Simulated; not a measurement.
Consider the redistribution: `C[NH][GaH][SH]` + `[CH3][Al]([SiH3])[Cl]` → `[SiH3][GaH][SH]` + `C[NH][Al]([CH3])[Cl]`.

Isolated molecules relaxed with PBE0-D4/def2-TZVP; ΔE leaves out vibrations. CCSD(T)/CBS is the MP2 limit (def2-TZVPP, def2-QZVPP) plus CCSD(T) − MP2 in def2-TZVPP, frozen cores. Functionals use def2-TZVPP. B3LYP here is the variant with VWN-RPA as its local correlation; programs differ in this. For Ga outer-core shells are correlated without core-valence functions, which leaves a few kJ/mol of doubt a bond. Scalar relativity is left out up to krypton. Each species was taken in one conformer, which may not be the lowest.

`C[NH][GaH][SH]`:

Cartesian coordinates in Å:
```
C 1.114 -1.173 -0.300
N 0.448 0.086 -0.057
Ga -1.323 0.331 0.234
S -2.041 2.388 0.578
H 1.865 -1.402 0.465
H 1.613 -1.198 -1.277
H 0.386 -1.987 -0.290
H 1.072 0.876 -0.057
H -2.309 -0.869 0.241
H -0.825 2.948 0.464
```

`[CH3][Al]([SiH3])[Cl]`:

Z-matrix (Å, degrees):
```
C
Al 1 1.942
H 1 1.095 2 110.6
H 1 1.095 2 110.6 3 -117.8
H 1 1.092 2 112.4 3 121.1
Si 2 2.450 1 124.8 3 58.9
Cl 2 2.111 1 118.4 3 -121.0
H 6 1.492 2 110.4 1 -59.1
H 6 1.488 2 112.9 1 179.9
H 6 1.492 2 110.4 1 58.8
```

`[SiH3][GaH][SH]`:

Cartesian coordinates in Å:
```
Si 1.072 -0.298 0.710
Ga -0.497 -0.183 -1.108
S -2.360 0.960 -0.823
H 0.569 0.450 1.893
H 2.382 0.285 0.306
H 1.304 -1.713 1.111
H -0.380 -0.830 -2.529
H -2.090 1.329 0.439
```

`C[NH][Al]([CH3])[Cl]`:

Z-matrix (Å, degrees):
```
C
N 1 1.447
H 1 1.096 2 112.4
H 1 1.096 2 112.3 3 121.6
H 1 1.093 2 110.1 3 -119.2
Al 2 1.762 1 128.9 3 119.2
H 2 1.009 1 112.2 3 -60.8
Cl 6 2.108 2 115.1 1 -180.0
C 6 1.937 2 124.3 1 -0.0
H 9 1.094 6 110.7 2 121.3
H 9 1.094 6 110.7 2 -120.5
H 9 1.092 6 112.5 2 0.4
```

Problem. Is it downhill or uphill in electronic energy at CCSD(T)/CBS, and by how much? (Estimate.)

Solution. The program gave: Downhill: ΔE = -0.69 eV.

Problem. What do these levels give: revPBE-D4, r2SCAN-D4, ωB97X-V, B2PLYP, revPBE, B3LYP, CCSD(T)/def2-SVP, MP2/def2-TZVPP, HF/def2-QZVPP, HF/CBS(def2), MP2/CBS(def2), CCSD/CBS(def2)? (Estimate.)

Solution. The program gave: revPBE-D4 -0.68, r2SCAN-D4 -0.74, ωB97X-V -0.69, B2PLYP -0.73, revPBE -0.67, B3LYP -0.75, CCSD(T)/def2-SVP -0.64, MP2/def2-TZVPP -0.70, HF/def2-QZVPP -0.72, HF/CBS(def2) -0.72, MP2/CBS(def2) -0.71, CCSD/CBS(def2) -0.70 eV.

Largest T1 diagnostic among the species: 0.014.

At CCSD(T), def2-SVP lies +0.05 eV from the extrapolated value and def2-TZVPP +0.01 eV. Leaving LDA and LC-ωPBE aside and taking each functional with its dispersion term where it has one, the values, not all of them listed here, spread over 0.09 eV, from B97M-V to revPBE-D4.

Wall-clock times of runs on species here (8 to 12 atoms): PBE-D4/def2-TZVPP single point (4 runs), 1.6 to 3.3 s each; PBE0-D4/def2-TZVPP single point (4 runs), 1.9 to 4 s each; r2SCAN-D4/def2-TZVPP single point (4 runs), 2.5 to 6.5 s each; B97M-V/def2-TZVPP single point (4 runs), 4.4 to 12 s each; PBE0-D4/def2-TZVP relaxation (4 runs), 13 to 70 s each; PBE0-D4/def2-TZVP vibrational analysis (4 runs), 76 s to 3.3 min each. They ran on 2 to 4 threads of various Arm Neoverse and Intel Xeon processors (where recorded). Some hosts were shared with other jobs. The program was a development build.
